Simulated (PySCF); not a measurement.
The aim was a calculation of LaO (SMILES [O]=[La]), doublet, at a GFN2-xTB geometry (such geometries of metal compounds can be far from the true shape) (core potentials on La) with CASSCF(9,8)/def2-SVP (PySCF).

Input for PySCF:
```python
from pyscf import gto, scf, mcscf
import numpy

mol = gto.M(
    atom='''
La   -0.000000   -0.000000   -0.248839
O     0.000000    0.000000    1.772980
''',
    basis='def2-svp',
    ecp={'La': 'def2-svp'},
    charge=0,
    spin=1,
    verbose=4,
)

mf = scf.ROHF(mol)
mf.kernel()
mc = mcscf.CASSCF(mf, 8, 10)
mc.fix_spin_(ss=0.75)
mc.kernel()
occ = numpy.linalg.eigvalsh(mc.fcisolver.make_rdm1(mc.ci, mc.ncas, mc.nelecas))[::-1]
ss = mc.fcisolver.spin_square(mc.ci, mc.ncas, mc.nelecas)[0]
print('natural occupations', occ.round(4), ' <S^2>', round(ss, 4))
```

It wrote (shortened):

```
SCF conv_tol_grad = None
SCF max_cycles = 50
direct_scf = True
direct_scf_tol = 1e-13
num. doubly occ = 9  num. singly occ = 1
Set gradient conv threshold to 3.16228e-05
init E= -102.318784229049
  HOMO = -0.34354849863896  LUMO = -0.23453093602136  gap/eV = 2.96652
cycle= 1 E= -105.656744316739  delta_E= -3.34  |g|= 1.06  |ddm|= 7.14
  HOMO = -0.0859465742290024  LUMO = 0.00437498724287782  gap/eV = 2.45777
cycle= 2 E= -104.293610983841  delta_E= 1.36  |g|= 2.31  |ddm|= 2.19
  HOMO = -0.106783683719819  LUMO = 0.024694693947557  gap/eV = 3.57771
cycle= 3 E= -105.906791785719  delta_E= -1.61  |g|= 0.294  |ddm|= 1.79
  HOMO = -0.107170953186632  LUMO = 0.0154527501503882  gap/eV = 3.33676
cycle= 4 E= -105.932799862196  delta_E= -0.026  |g|= 0.0442  |ddm|= 0.244
  HOMO = -0.0961909073548171  LUMO = 0.0182551558941979  gap/eV = 3.11424
cycle= 5 E= -105.933801018086  delta_E= -0.001  |g|= 0.00918  |ddm|= 0.118
  HOMO = -0.0966591766170097  LUMO = 0.017774094119064  gap/eV = 3.11389
cycle= 6 E= -105.933900218245  delta_E= -9.92e-05  |g|= 0.00785  |ddm|= 0.035
  HOMO = -0.0972898838777567  LUMO = 0.0175389794814166  gap/eV = 3.12465
cycle= 7 E= -105.933946928072  delta_E= -4.67e-05  |g|= 0.00347  |ddm|= 0.0188
  HOMO = -0.0975038979894052  LUMO = 0.0175008441902976  gap/eV = 3.12944
cycle= 8 E= -105.933961673265  delta_E= -1.47e-05  |g|= 0.000748  |ddm|= 0.0126
  HOMO = -0.0974931902232115  LUMO = 0.0174981714392141  gap/eV = 3.12907
cycle= 9 E= -105.93396268114  delta_E= -1.01e-06  |g|= 0.000193  |ddm|= 0.00293
  HOMO = -0.0974731382100487  LUMO = 0.0175081370753628  gap/eV = 3.12880
cycle= 10 E= -105.93396282513  delta_E= -1.44e-07  |g|= 0.000111  |ddm|= 0.00146
  HOMO = -0.0974787373648951  LUMO = 0.0175103936106413  gap/eV = 3.12901
cycle= 11 E= -105.933962868538  delta_E= -4.34e-08  |g|= 3.61e-05  |ddm|= 0.000827
  HOMO = -0.0974760601019966  LUMO = 0.0175129223388083  gap/eV = 3.12901
cycle= 12 E= -105.933962879616  delta_E= -1.11e-08  |g|= 1.35e-05  |ddm|= 0.000501
  HOMO = -0.0974767354369632  LUMO = 0.0175131902265572  gap/eV = 3.12904
cycle= 13 E= -105.933962881528  delta_E= -1.91e-09  |g|= 6.61e-06  |ddm|= 0.000197
  HOMO = -0.0974766043766095  LUMO = 0.0175135872118996  gap/eV = 3.12904
cycle= 14 E= -105.933962881941  delta_E= -4.14e-10  |g|= 2.02e-06  |ddm|= 0.000107
  HOMO = -0.0974769099705739  LUMO = 0.0175134593999891  gap/eV = 3.12905
Extra cycle  E= -105.933962881957  delta_E= -1.6e-11  |g|= 1.82e-06  |ddm|= 1.06e-05
converged SCF energy = -105.933962881957
Traceback (most recent call last):
  File "input.py", line 20, in <module>
  File "site-packages/pyscf/mcscf/mc1step.py", line 870, in kernel
  File "site-packages/pyscf/mcscf/casci.py", line 875, in check_sanity
  File "site-packages/pyscf/mcscf/casci.py", line 825, in ncore
AssertionError
```

Problem. Why isn't this the intended calculation, and what should change?

Solution. The active electrons leave an odd number for the core. The run stops with an error: `AssertionError`. Mend: 9 active electrons.
```diff
 mf.kernel()
-mc = mcscf.CASSCF(mf, 8, 10)
+mc = mcscf.CASSCF(mf, 8, 9)
 mc.fix_spin_(ss=0.75)
```
The mended run converges to -106.06665 Eh.
